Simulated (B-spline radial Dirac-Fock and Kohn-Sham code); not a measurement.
Method: ΔSCF Dirac-Fock with Breit, self-energy and vacuum polarisation, finite nucleus, configuration average. Computed with a radial atomic solver. Free neutral atoms.

Task: Order these X-ray lines by photon energy, lowest first.
A. Cd Lℓ
B. Po Mγ
C. Rb Lℓ
D. K Kα1
E. Ag Lβ4
F. Hf Mα1

Result: C (1479.9 eV), F (1647.7 eV), A (2765.1 eV), B (2824.9 eV), E (3207.0 eV), D (3313.7 eV).
